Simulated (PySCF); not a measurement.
The numbers are results of PySCF with TPSSh-D3(BJ)/def2-TZVP // B3LYP-D3(BJ)/def2-SVP, not measurements. Isolated molecules, 0 K electronic values unless said otherwise. One relaxed conformer stands for a flexible species; it need not be the lowest. Excitations are Tamm–Dancoff values on a coarser integration grid. The basis has no diffuse functions, so Rydberg states are missing or too high.

Reference species (SMILES): `c1c(-c2ccccc2)cccc1` (C–C–C–C torsion 37°) (neutral, multiplicity 1).

* **S1 oscillator strength**: 0.000
* **T1 excitation (TDA)**: 3.49 eV

Changed species: `c1ccc(cc1)-c1cncnc1` (C–C–C–C torsion 37°) (2 ring CH replaced by N; the reference has parent ring).

Q: Predict the effect on the S1 oscillator strength and T1 excitation (TDA).

A: the S1 oscillator strength rises by 0.017, to 0.017; the T1 excitation (TDA) goes up by 0.03 eV, to 3.52 eV.
